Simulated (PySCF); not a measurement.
Species: C₃H₁₀NOSi₂ (doublet state).
Z-matrix (Å and degrees, GFN2-xTB geometry), rows numbered from 1:
```
C 
C   1  1.5252
C   2  1.4822  1  115.58
Si  3  1.8576  2   86.82  1  -121.58
N   4  1.7193  3  123.11  2   111.09
Si  5  1.7289  4  126.97  3   101.44
O   2  1.4312  1  111.31  3  -112.02
H   1  1.0870  2  109.38  3    52.34
H   1  1.0867  2  109.62  3   171.85
H   1  1.0869  2  109.82  3   -67.77
H   2  1.1000  1  109.04  3   128.47
H   3  1.0732  2  125.70  1    61.95
H   4  1.4568  3  117.18  2  -107.52
H   5  1.0067  4  115.54  3   -70.38
H   6  1.4631  5  108.63  4    62.31
H   6  1.4629  5  105.56  4  -177.51
H   6  1.4656  5  109.86  4   -57.33
```

The hyperfine couplings belong to this conformer and change with its torsions.

As a line formula: `C[C@@H]1[CH][Si@H](N[SiH3])O1` [radical].

The calculation used PySCF, UKS B3LYP, pcH-1 on C H N O Si, non-relativistic, mean-field spin-orbit, GIAO. Geometry: GFN2-xTB, one conformer, isolated molecule. A GFN2-xTB geometry isn't a minimum of the functional, and hyperfine couplings can be far from their values at a DFT geometry. No stability test was run, so a lower SCF solution isn't excluded.

Principal values of hyperfine tensors in MHz (contact, dipolar and spin–orbit terms together), for some of the nuclei:

```
atom  isotope      A1      A2      A3
 H11       1H   87.94   90.23  101.83
  C3      13C    7.67    9.67  234.04
 H12       1H  -94.37  -58.74  -21.23
 Si4     29Si   36.42   38.87   45.43
  C2      13C  -32.83  -29.56  -28.63
 H13       1H   17.57   19.31   26.48
  H9       1H    6.33    7.50   13.69
  N5      14N    4.56    4.61    6.85
```

Question: Give the isotropic coupling of each nucleus in MHz and in mT (g = 2.0025), and the anisotropic part.

Answer: a_iso is a third of the trace, T = A − a_iso, and a(mT) = a(MHz)/(g × 13.996). The tensors hold a spin–orbit part: the run splits a_iso into a_FC + a_SO, and T includes its anisotropic share.

```csv
atom,a_iso (MHz),a_FC,a_SO,a_iso (mT),T1,T2,T3
H11,93.33,93.33,0.00,3.330,-5.39,-3.11,8.50
C3,83.80,83.91,-0.12,2.990,-76.12,-74.12,150.25
H12,-58.11,-58.12,0.01,-2.073,-36.26,-0.62,36.88
Si4,40.24,40.29,-0.04,1.436,-3.82,-1.37,5.19
C2,-30.34,-30.35,0.01,-1.083,-2.49,0.78,1.71
H13,21.12,21.12,0.00,0.754,-3.55,-1.81,5.36
H9,9.17,9.17,0.00,0.327,-2.84,-1.68,4.51
N5,5.34,5.34,0.00,0.190,-0.78,-0.73,1.51
```

Question: What spin density at the nucleus of H9 lies behind its contact coupling (g_N = 5.58569)?

Answer: a_FC = 800.24 MHz bohr³ × g_N × ρ(0)/(2S). With a_FC = 9.17 MHz and 2S = 1, ρ(0) = 0.002052 bohr⁻³. In magnitude that is 0.6 % of the 1/π = 0.318 of a free hydrogen atom.

Question: C1 (13C, g_N = 1.40482) isn't in the table. Its spin density at the nucleus is 0.04778 bohr⁻³. What is its contact coupling?

Answer: By the same relation, a_FC = 53.7 MHz. Its full tensor has the principal values 49.49, 49.67, 61.96 MHz.

Question: Which nucleus of the table has the largest anisotropic coupling, and what is its form?

Answer: C3: -76.1, -74.1, 150.2 MHz (the dipolar term alone has -76.1, -74.1, 150.1), axial, in the ratio −1:−1:+2, the form that spin in one p orbital centred on that nucleus gives.

Question: In a single crystal, with the field along each principal axis of the tensor of C3 in turn, what first-order splitting does this nucleus give (isotropic g, quadrupole terms neglected)?

Answer: 2 lines (I = 1/2), spaced by |A_i|/(g × 13.996): 0.27, 0.35, 8.35 mT along the axes of A1, A2 and A3.

The PySCF run behind this (17 atoms in its input) took 2 min of wall time on one thread of Arm Neoverse V1, with a peak memory of 0.99 GiB. The host was shared, so the time is rough.
